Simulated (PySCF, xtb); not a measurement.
Al(Cl)3(OH2) (AlCl₃H₂O), SMILES O.[Cl][Al]([Cl])[Cl] (of its parts, which are bonded in the computed structure), neutral, multiplicity 1.

xtb with GFN2-xTB at its own geometry gives an orbital gap of 6.74 eV and a dipole moment of 5.61 D.

Geometry optimised at B3LYP-D3(BJ)/def2-SVP. The structure was generated by enumeration; whether it is a known compound was not checked.

Problem. What does PBE/def2-TZVP run with PySCF give? (An estimate is asked for; the answer gives what the named calculation found.)

Solution. gap 5.58 eV (levels -7.33 and -1.74 eV), dipole 4.91 D.
